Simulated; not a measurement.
Values are calculated unless marked as measured or tabulated.
Question: All-electron atom: the rutherfordium ion Rf4+ in [Hg] 5f14 7s(up 0.5, down 0.5) 6p(up 2.75, down 2.25) (fractional occupations, a model configuration). Level of theory: scalar-relativistic Kohn-Sham, BLYP, spin-polarised, spherical densities, finite nucleus; Fermi nuclear charge, rms radius 5.95 fm (estimated from 0.836 A^(1/3) + 0.57 fm) (a radial shooting solver on a logarithmic mesh with Libxc functionals). Some entries of the table are withheld. Estimate them.

| orbital | occ. | eigenvalue (Ry) | r(max) (bohr) | <1/r> (bohr^-1) |
|---|---|---|---|---|
| 1s up | 1 | -11590.87 | 0.006353 | 156.3 |
| 1s down | 1 | -11590.87 | 0.006353 | 156.3 |
| 2s up | 1 | -2280.389 | 0.03947 | 36.93 |
| 2s down | 1 | -2280.387 | 0.03947 | 36.93 |
| 2p up | 3 | -1797.723 | 0.03521 | 28.36 |
| 2p down | 3 | -1797.721 | 0.03521 | 28.36 |
| 3s up | 1 | -599.9476 | 0.1129 | 13.40 |
| 3s down | 1 | -599.9465 | 0.1129 | 13.40 |
| 3p up | 3 | -469.5105 | 0.1190 | 11.05 |
| 3p down | 3 | -469.5093 | 0.1190 | 11.05 |
| 3d up | 5 | -377.3425 | 0.09803 | 10.07 |
| 3d down | 5 | -377.3413 | 0.09803 | 10.07 |
| 4s up | 1 | -165.8206 | 0.2503 | 5.875 |
| 4s down | 1 | -165.8187 | 0.2503 | 5.875 |
| 4p up | 3 | -123.4535 | 0.2739 | 4.963 |
| 4p down | 3 | -123.4515 | 0.2739 | 4.963 |
| 4d up | 5 | -88.32696 | 0.2764 | 4.466 |
| 4d down | 5 | -88.32484 | 0.2764 | 4.466 |
| 4f up | 7 | -53.73154 | 0.2349 | 4.123 |
| 4f down | 7 | -53.72955 | 0.2349 | 4.123 |
| 5s up | 1 | -41.72916 | 0.5050 | 2.745 |
| 5s down | 1 | -41.72519 | 0.5050 | 2.745 |
| 5p up | 3 | -27.96422 | 0.5694 | 2.303 |
| 5p down | 3 | -27.96073 | 0.5695 | 2.303 |
| 5d up | 5 | -15.69194 | 0.6317 | 1.943 |
| 5d down | 5 | -15.68695 | 0.6317 | 1.943 |
| 6s up | 1 | -8.88303 | 1.044 | 1.182 |
| 6s down | 1 | -8.85868 | 1.043 | 1.183 |
| 6p up | 2.75 | -5.56757 | 1.267 | 0.9191 |
| 6p down | 2.25 | -5.53916 | 1.266 | 0.9189 |
| 5f up | 7 | -4.50076 | (1) | 1.423 |
| 5f down | 7 | -4.48753 | (2) | 1.425 |
| 7s up | 0.5 | -2.81906 | 2.358 | 0.5022 |
| 7s down | 0.5 | -2.81080 | 2.363 | 0.5007 |

Answer: 
(1) 5f up r(max) (bohr): 0.7410
(2) 5f down r(max) (bohr): 0.7405

Run time: the run behind this took 0.39 s of wall time on one thread (processor not recorded).
